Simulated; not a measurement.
Reactions of `[ZnH][CH2]C1CO1`.

Isolated molecules relaxed with PBE0-D4/def2-TZVP; ΔE leaves out vibrations. CBS: MP2 limit from def2 TZ/QZ plus the TZ coupled-cluster correction, frozen cores. This one scheme is used for every species, atoms too. DFT in def2-TZVPP. Open shells (•) are unrestricted, without spin–orbit coupling. Spin–orbit coupling would lower the free atoms: a little for C, O. For Ge outer-core shells are correlated without core-valence functions, so the limit isn't a true one: a few kJ/mol of doubt a bond, and 10 to 20 or more in all where bonds break to atoms. Scalar relativity is left out up to krypton. Each species was taken in one conformer, which may not be the lowest.

```json
{"reaction": "`[ZnH][CH2]C1CO1` + `O[SiH2]F` → `F[SiH2][O][ZnH]` + `CC1CO1`", "CCSD(T)/CBS(def2) (eV)": "-0.99"}
{"reaction": "`[ZnH][CH2]C1CO1` + CH₃OH → `C[O][ZnH]` + `CC1CO1`", "CCSD(T)/CBS(def2) (eV)": "?"}
{"reaction": "`[ZnH][CH2]C1CO1` + H₂O → `OCC1CO1` + `[ZnH2]`", "CCSD(T)/CBS(def2) (eV)": "0.86"}
{"reaction": "`[ZnH][CH2]C1CO1` + NH₃ → `NC1CO1` + `[CH3][ZnH]`", "CCSD(T)/CBS(def2) (eV)": "0.21"}
{"reaction": "`[ZnH][CH2]C1CO1` + H₂ → `[ZnH2]` + `CC1CO1`", "CCSD(T)/CBS(def2) (eV)": "-0.25"}
{"reaction": "`[ZnH][CH2]C1CO1` + `FC[SiH3]` → `FC[SiH2][ZnH]` + `CC1CO1`", "CCSD(T)/CBS(def2) (eV)": "-0.32"}
{"reaction": "`[ZnH][CH2]C1CO1` + HCl → `ClCC1CO1` + `[ZnH2]`", "CCSD(T)/CBS(def2) (eV)": "?"}
{"reaction": "`[ZnH][CH2]C1CO1` + `[SiH3]S` → `[SiH3]SC1CO1` + `[CH3][ZnH]`", "CCSD(T)/CBS(def2) (eV)": "0.21"}
{"reaction": "`[ZnH][CH2]C1CO1` + `[OH][GeH3]` → `[ZnH][O][GeH3]` + `CC1CO1`", "CCSD(T)/CBS(def2) (eV)": "-0.80"}
{"reaction": "`[ZnH][CH2]C1CO1` → 3 C• + 6 H• + O• + Zn (atom)", "CCSD(T)/CBS(def2) (eV)": "?"}
```

(1) Fill in the missing values. (An estimate is asked.)

Largest T1 diagnostic: 0.017, for Zn (atom).

## Answers

(1) The program gave: `[ZnH][CH2]C1CO1` + CH₃OH → `C[O][ZnH]` + `CC1CO1`: -0.53 eV; `[ZnH][CH2]C1CO1` + HCl → `ClCC1CO1` + `[ZnH2]`: +0.61 eV; `[ZnH][CH2]C1CO1` → 3 C• + 6 H• + O• + Zn (atom): +40.67 eV.

Wall times of runs on species here (2 to 11 atoms): PBE0-D4/def2-TZVPP single point (21 runs), 0.05 to 4.4 s each on 2 to 4 threads, plus one NVIDIA H100 GPU for one of the runs; CCSD(T)/def2-TZVPP single point (14 runs), 0.1 s to 2.3 min each on 2 to 4 threads; PBE0-D4/def2-TZVP relaxation (21 runs), 0.15 to 45 s each on 2 to 4 threads, plus one NVIDIA H100 GPU for one of the runs; PBE0-D4/def2-TZVP vibrational analysis (19 runs), 0.15 s to 3.2 min each on 2 to 4 threads. They ran on various AMD EPYC, Arm Neoverse and Intel Xeon processors (where recorded). Some hosts and some GPUs were shared with other jobs. The program was a development build.
